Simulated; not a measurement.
Reactions of CH₇NOSi, SMILES `N[SiH2]CO`.

Calculated with an electronic-structure code (gas phase, PBE0-D4/def2-TZVP geometries, no zero-point term in ΔE). CCSD(T)/CBS is the MP2 limit (def2-TZVPP, def2-QZVPP) plus CCSD(T) − MP2 in def2-TZVPP, frozen cores. This one scheme is used for every species, atoms too. DFT in def2-TZVPP. No spin–orbit coupling; open shells (•) take unrestricted orbitals. Spin–orbit coupling would lower the free atoms: a little for C, O, Si. Bonds to Br, Se are less sure, by a few kJ/mol each and by 10 to 20 or more in all where they break to atoms, as the def2 sets lack core-valence functions. Scalar relativity is left out up to krypton. Each species was taken in one conformer, which may not be the lowest.

```
                                         reaction  PBE0-D4 (eV)  ωB97M-V (eV)  CCSD/CBS(def2) (eV)  CCSD(T)/CBS(def2) (eV)
        `N[SiH2]CO` + `C#C` → `C#C[SiH2]CO` + NH₃          0.07          0.13                 0.12                    0.10
       `N[SiH2]CO` + `OCO` → `N[SiH2]OCO` + CH₃OH         -1.07         -1.15                -1.21                   -1.18
            `N[SiH2]CO` + H–F → `N[SiH2]CF` + H₂O          0.06          0.01                 0.02                    0.05
`N[SiH2]CO` + `[SiH3]S` → `N[SiH2]CS[SiH3]` + H₂O         -0.56         -0.53                -0.61                   -0.64
           `N[SiH2]CO` + HCl → `OC[SiH2]Cl` + NH₃         -0.53         -0.51                -0.52                   -0.52
                        `N[SiH2]CO` → `CO[SiH2]N`         -1.15         -1.23                -1.29                   -1.26
                   `N[SiH2]CO` → CH₃OH + `N[SiH]`          1.59          1.47                 1.47                    1.50
       `N[SiH2]CO` + H₂Se → `OC[SiH2][SeH]` + NH₃         -0.15         -0.07                -0.13                   -0.14
           `N[SiH2]CO` + HBr → `OC[SiH2]Br` + NH₃         -0.53         -0.49                -0.53                   -0.53
          `N[SiH2]CO` → C• + 7 H• + N• + O• + Si•         39.46         39.83                39.22                   39.75
```

Largest T1 diagnostic: 0.015, for `N[SiH]`.

Wall times of runs on species here (2 to 14 atoms): PBE0-D4/def2-TZVPP single point (20 runs), 0.15 to 4.1 s each on 2 to 4 threads, plus one NVIDIA H100 GPU for one of the runs; wB97M-V/def2-TZVPP single point (20 runs), 0.55 to 17 s each on 2 to 4 threads, plus one NVIDIA H100 GPU for one of the runs; CCSD(T)/def2-QZVPP single point (11 runs), 0.75 to 87 s each on 2 threads, plus one NVIDIA H100 GPU for 2 of the runs; PBE0-D4/def2-TZVP vibrational analysis (16 runs), 0.8 s to 4.2 min each on 2 to 4 threads. They ran on various AMD EPYC and Arm Neoverse processors (where recorded). Some hosts and some GPUs were shared, and the program was a development build.
